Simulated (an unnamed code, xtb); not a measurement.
Ranking isomers of C5H7BS

6 gas-phase structures of C5H7BS, from a drawn sample of its isomers (lower ones may exist). Each was relaxed with GFN2-xTB:

A. `CC1=CC=CB1S`, a singlet
B. `CC1=C(S)BC=C1`, a singlet
C. `CC1=CC=C(S)B1`, a singlet
D. `CB1C=CC=C1S`, a singlet
E. `CC1=CB(S)C=C1`, a singlet
F. `CC1=CBC(S)=C1`, a singlet

Problem. Which do you expect lowest at r2SCAN-D4/def2-SVP, and how would the others follow?

Solution. Calculated order at r2SCAN-D4/def2-SVP: E (0.000), A (0.109), D (1.064), F (1.394), B (1.473), C (1.632) eV.

Energies above the lowest of each column, in eV; the last columns are at PBE-D3(BJ)/def2-SVP geometries and were run for some of them only (a dash: not run or not comparable):

```json
{"structure": "E", "GFN2-xTB": "0.000", "HF/STO-3G": "0.000", "r2SCAN-D4/def2-SVP": "0.000", "PBE-D3(BJ)/def2-SVP": "0.000", "CCSD(T)/def2-SVP + ΔMP2/def2-TZVPP": "0.000"}
{"structure": "A", "GFN2-xTB": "0.078", "HF/STO-3G": "0.078", "r2SCAN-D4/def2-SVP": "0.109", "PBE-D3(BJ)/def2-SVP": "0.082", "CCSD(T)/def2-SVP + ΔMP2/def2-TZVPP": "0.091"}
{"structure": "D", "GFN2-xTB": "0.988", "HF/STO-3G": "1.022", "r2SCAN-D4/def2-SVP": "1.064", "PBE-D3(BJ)/def2-SVP": "1.049", "CCSD(T)/def2-SVP + ΔMP2/def2-TZVPP": "1.031"}
{"structure": "F", "GFN2-xTB": "0.689", "HF/STO-3G": "1.266", "r2SCAN-D4/def2-SVP": "1.394", "PBE-D3(BJ)/def2-SVP": "–", "CCSD(T)/def2-SVP + ΔMP2/def2-TZVPP": "–"}
{"structure": "B", "GFN2-xTB": "0.744", "HF/STO-3G": "1.298", "r2SCAN-D4/def2-SVP": "1.473", "PBE-D3(BJ)/def2-SVP": "–", "CCSD(T)/def2-SVP + ΔMP2/def2-TZVPP": "–"}
{"structure": "C", "GFN2-xTB": "0.834", "HF/STO-3G": "1.368", "r2SCAN-D4/def2-SVP": "1.632", "PBE-D3(BJ)/def2-SVP": "–", "CCSD(T)/def2-SVP + ΔMP2/def2-TZVPP": "–"}
```

Every level run on E puts it lowest or level with the lowest. Flexible structures stand in one conformer each, not always the lowest. Frequencies (GFN2-xTB) were run for A, D, E alone. The ΔMP2 step shifts differences by up to 0.156 eV, which makes them less sure. ΔMP2 is the change of the MP2 energy from the smaller to the larger basis.

Over these structures GFN2-xTB departs from r2SCAN-D4/def2-SVP by 0.354 eV on average once a common shift is removed. The r2SCAN-D4/def2-SVP energy: about 2.2 s on a shared host (unnamed code).

Hardware used for the timed runs behind this: 2 threads of Intel Xeon Platinum 8488C (Sapphire Rapids). The machines were shared with other jobs. The unnamed code was a development build.
